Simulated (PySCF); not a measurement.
**Nuclear quadrupole coupling in `CC(C)N[SiH2]N[SiH2]S`**

C3H14N2SSi2.
Numbering: `[CH3:1][CH:2]([CH3:3])[NH:4][SiH2:5][NH:6][SiH2:7][SH:8]` (hydrogens: H9, H10, H11 on C1; H12 on C2; H13, H14, H15 on C3; H16 on N4; H17, H18 on Si5; H19 on N6; H20, H21 on Si7; H22 on S8)

Structure used (GFN2-xTB), in Å, numbered top down from 1:
```
atom  x, y, z in Å
C1    -2.6744    1.5504    0.3726
C2    -1.9692    0.1969    0.3071
C3    -2.5991   -0.6905   -0.7675
N4    -0.5559    0.3940    0.0749
Si5    0.6354   -0.7161    0.5955
N6     2.1300    0.0070    0.0834
Si7    3.6404   -0.7969    0.0082
S8     5.0828    0.6237   -0.7202
H9    -3.7226    1.4211    0.6289
H10   -2.6108    2.0526   -0.5909
H11   -2.2040    2.1804    1.1229
H12   -2.0573   -0.3045    1.2759
H13   -2.5135   -0.2138   -1.7422
H14   -3.6512   -0.8609   -0.5549
H15   -2.0863   -1.6481   -0.8031
H16   -0.3945    0.8942   -0.7883
H17    0.5210   -0.8128    2.0528
H18    0.6531   -2.0596    0.0051
H19    2.1605    1.0110    0.1699
H20    3.5426   -1.8819   -0.9583
H21    4.2012   -1.2261    1.2820
H22    4.4615    0.8992   -1.8561
```

Field gradients from the PBE0/pcSseg-1 density (PySCF, non-relativistic), principal values in atomic units, ordered |Vxx| ≤ |Vyy| ≤ |Vzz|:

| atom | Vxx | Vyy | Vzz |
| --- | --- | --- | --- |
| N4 | 0.3187 | 0.6833 | -1.0020 |
| N6 | 0.1623 | 0.5411 | -0.7033 |
| S8 | 0.1361 | 1.8841 | -2.0202 |

Task: Find the asymmetry η = (Vxx − Vyy)/Vzz and the couplings χ = eQV/h (234.96 MHz × Q in barn × V in au), with Q(14N) = 0.02044 b, Q(33S) = −0.0678 b.

Result: 
```json
{"atom": "N4", "environment": "silicon-bound nitrogen", "nucleus": "14N", "η": "0.36", "χzz (MHz)": "-4.812", "χxx (MHz)": "1.531", "χyy (MHz)": "3.282"}
{"atom": "N6", "environment": "nitrogen bridging silicon atoms", "nucleus": "14N", "η": "0.54", "χzz (MHz)": "-3.378", "χxx (MHz)": "0.779", "χyy (MHz)": "2.598"}
{"atom": "S8", "environment": "sulfur bonded to Si and H", "nucleus": "33S", "η": "0.87", "χzz (MHz)": "32.18", "χxx (MHz)": "-2.17", "χyy (MHz)": "-30.01"}
```

Task: What is Vzz at N4 in SI units (1 au = 9.71736 × 10²¹ V/m²)?

Result: -1.0020 au = -9.737 × 10²¹ V/m².

Task: And the gradient at the other heavy atoms, for which no coupling is worked out here?

Result: 
| atom | environment | Vzz (au) | η |
| --- | --- | --- | --- |
| C1 | methyl carbon | 0.051 | 0.60 |
| C2 | sp3 carbon bound to nitrogen | 0.212 | 0.23 |
| C3 | methyl carbon | 0.037 | 0.24 |
| Si5 | SiH2 silicon | 0.356 | 0.50 |
| Si7 | SiH2 silicon | 0.567 | 0.58 |

Task: What couplings would deuterons (Q(2H) = 0.00286 b) have in place of the hydrogens, at this geometry?

Result: 
```json
{"atom": "H9", "bonded to": "C1", "bond length (Å)": "1.087", "Vzz (au)": "0.3169", "η": "0.02", "χzz (kHz)": "213"}
{"atom": "H10", "bonded to": "C1", "bond length (Å)": "1.088", "Vzz (au)": "0.3139", "η": "0.03", "χzz (kHz)": "211"}
{"atom": "H11", "bonded to": "C1", "bond length (Å)": "1.087", "Vzz (au)": "0.3161", "η": "0.01", "χzz (kHz)": "212"}
{"atom": "H12", "bonded to": "C2", "bond length (Å)": "1.094", "Vzz (au)": "0.2922", "η": "0.06", "χzz (kHz)": "196"}
{"atom": "H13", "bonded to": "C3", "bond length (Å)": "1.088", "Vzz (au)": "0.3140", "η": "0.02", "χzz (kHz)": "211"}
{"atom": "H14", "bonded to": "C3", "bond length (Å)": "1.087", "Vzz (au)": "0.3171", "η": "0.02", "χzz (kHz)": "213"}
{"atom": "H15", "bonded to": "C3", "bond length (Å)": "1.087", "Vzz (au)": "0.3155", "η": "0.02", "χzz (kHz)": "212"}
{"atom": "H16", "bonded to": "N4", "bond length (Å)": "1.011", "Vzz (au)": "0.4151", "η": "0.18", "χzz (kHz)": "279"}
{"atom": "H17", "bonded to": "Si5", "bond length (Å)": "1.465", "Vzz (au)": "0.1581", "η": "0.04", "χzz (kHz)": "106"}
{"atom": "H18", "bonded to": "Si5", "bond length (Å)": "1.468", "Vzz (au)": "0.1549", "η": "0.05", "χzz (kHz)": "104"}
{"atom": "H19", "bonded to": "N6", "bond length (Å)": "1.008", "Vzz (au)": "0.4284", "η": "0.13", "χzz (kHz)": "288"}
{"atom": "H20", "bonded to": "Si7", "bond length (Å)": "1.456", "Vzz (au)": "0.1651", "η": "0.01", "χzz (kHz)": "111"}
{"atom": "H21", "bonded to": "Si7", "bond length (Å)": "1.456", "Vzz (au)": "0.1636", "η": "0.03", "χzz (kHz)": "110"}
{"atom": "H22", "bonded to": "S8", "bond length (Å)": "1.324", "Vzz (au)": "0.2611", "η": "0.11", "χzz (kHz)": "175"}
```

Geometry: GFN2-xTB, one conformer, isolated molecule. GFN2-xTB bond lengths can be off by several hundredths of an ångström, more for odd bonds, and the gradients follow them. The small basis limits the accuracy of the gradients.

Timing: the PBE0/pcSseg-1 NMR shielding run behind this (22 atoms in its input) took 87 s (wall time) on one thread of Arm Neoverse N1, with a peak memory of 1.1 GiB. The host was shared with other jobs.
